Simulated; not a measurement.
`F[CH]1[BH][Al]1[F]`. The species carries charge 0 and has multiplicity 1.

Cartesian coordinates in Å:
```
F -1.1882 -1.2448 -1.3915
C -0.4414 -0.5549 -0.5026
B -0.2754 0.8859 -0.5091
Al 0.8698 0.5565 1.0755
F 1.7088 -0.1296 2.3072
H -0.0091 -1.2983 0.1922
H -0.6645 1.7853 -1.1716
```

(1) What are the harmonic wavenumbers in cm⁻¹ at PBE0-D4/def2-TZVP (finite differences of forces, unscaled)? (Best estimate.)

(2) Is this a minimum?

(3) Give the ideal-gas thermochemistry at 298.15 K and 1 bar (rigid rotor, harmonic oscillator; point group Cs, symmetry number 1).

## Answers

(1) The calculation gave: 60, 121, 178, 194, 390, 606, 656, 819, 820, 908, 1045, 1335, 1474, 2738, 2968.

(2) Yes, all 15 modes are real.

(3) Zero-point energy 85.6 kJ/mol; H(298) − E = 104.8 kJ/mol; entropy 336.9 J/(mol·K), of which translation 165.0, rotation 111.2, vibration 60.7; G(298) − E = 4.3 kJ/mol. Modes under 100 cm⁻¹ are hindered rotations or soft bends, so the harmonic entropy is rough.

Wall times of runs on this molecule (7 atoms): PBE0-D4/def2-TZVP relaxation, 41 s; PBE0-D4/def2-TZVP vibrational analysis, 1.7 min. They ran on 2 threads of Arm Neoverse V2. The hosts were shared, and the program was a development build.
